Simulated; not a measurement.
A set of 12 reactions (ligand exchange), with CCSD(T)/CBS values in kJ/mol:

```csv
reaction,ΔE
`[OH][Ge]([OH])([SiH3])[GeH3]` + `[OH][GeH2][F]` → `[F][GeH2][O][GeH3]` + `[OH][GeH]([OH])[SiH3]`,0.7
`[NH2][AlH][OH]` + `C[SeH]` → `C[Se][AlH][OH]` + NH₃,-26.9
`CS[SiH](O)F` + `O[SiH](O)S` → `O[SiH](O)S[SiH](O)F` + CH₃SH,-16.0
`[F][Mg][O][SiH3]` + `O[SiH3]` → `[SiH3][O][Mg][O][SiH3]` + H–F,14.1
`BSBC` + `C[SiH2]N` → `CBN[SiH2]C` + `BS`,-67.3
`O=CC(O)[SiH3]` + `[OH][GeH2][O][SiH3]` → `[SiH3][O][GeH2][O][SiH3]` + `O=CCO`,-110.4
`F[SiH2]OC[SeH]` + `CBO` → `CBO[SiH2]F` + `OC[SeH]`,6.1
`C#[C][GeH3]` + `OPO` → `O[P](O)[GeH3]` + `C#C`,14.6
`C[SiH](Cl)[SiH2]O` + `C=C[SiH2]N` → `C=C[SiH2]N[SiH2]O` + `C[SiH2]Cl`,-86.8
`[CH3][Mg][NH2]` + `O[SiH3]` → `[CH3][Mg][O][SiH3]` + NH₃,-109.3
`N[SiH2]C(=O)O` + `SS` → `N[SiH2]SS` + `O=CO`,-80.4
`F[SiH2]O[SiH2][SiH3]` + CH₃NH₂ → `CN[SiH2]F` + `O[SiH2][SiH3]`,57.1
```

Program: an electronic-structure code. Geometries: PBE0-D4/def2-TZVP. ΔE: electronic, gas phase. CCSD(T)/CBS adds triple-zeta CCSD(T) − MP2 to the extrapolated MP2 energy (def2 sets, frozen cores). This one scheme is used for every species. Functionals use def2-TZVPP. B3LYP here is the variant with VWN-RPA as its local correlation; programs differ in this. For Ge, Mg, Se outer-core shells are correlated without core-valence functions, which leaves a few kJ/mol of doubt a bond. Scalar relativity is left out up to krypton. Each species was taken in one conformer, which may not be the lowest.

**Question.** Give the mean, mean absolute and largest difference (level minus CCSD(T)/CBS, kJ/mol) for: PBE-D4, PBE0-D4, ωB97X-V, B2PLYP, PBE, PBE0, B3LYP, MP2/def2-TZVPP, CCSD/def2-TZVPP, CCSD(T)/def2-TZVPP, MP2/def2-QZVPP, SCS-MP2/def2-QZVPP, HF/CBS(def2), MP2/CBS(def2). (Estimate.)

**Answer.** The calculation gave: 
```csv
level,mean,mean absolute,largest
PBE-D4,4.5,10.0,23.2
PBE0-D4,2.6,6.4,15.2
ωB97X-V,2.2,3.6,13.7
B2PLYP,1.8,3.2,11.9
PBE,5.9,10.2,24.9
PBE0,3.8,6.5,16.7
B3LYP,3.6,5.3,16.6
MP2/def2-TZVPP,-0.1,3.5,10.1
CCSD/def2-TZVPP,0.8,3.8,8.5
CCSD(T)/def2-TZVPP,0.8,2.5,6.3
MP2/def2-QZVPP,-0.6,2.8,-8.1
SCS-MP2/def2-QZVPP,-0.5,4.4,-10.9
HF/CBS(def2),-1.5,13.1,-30.2
MP2/CBS(def2),-0.9,2.5,-7.5
```

The largest T1 diagnostic in the set is 0.016, for `O=CO` (customary mark 0.02).

CCSD(T)/CBS is a level of theory with its own doubt, and the functionals carry their triple-zeta basis error, so these figures describe this set and don't rank the functionals.

Wall times of runs on species here (2 to 15 atoms): PBE-D4/def2-TZVPP single point (46 runs), 0.2 to 8 s each on 2 to 8 threads, plus one NVIDIA H100 GPU for 3 of the runs; wB97X-V/def2-TZVPP single point (46 runs), 0.4 to 18 s each on 2 to 8 threads, plus one NVIDIA H100 GPU for 3 of the runs; PBE0-D4/def2-TZVP relaxation (46 runs), 0.76 to 64 s each on 2 to 8 threads, plus one NVIDIA H100 GPU for 3 of the runs; PBE0-D4/def2-TZVP vibrational analysis (35 runs), 1.2 s to 5.3 min each on 2 to 8 threads. They ran on various AMD EPYC, Arm Neoverse and Intel Xeon processors (where recorded). Some hosts and some GPUs were shared, so the times are rough. The program was a development build.
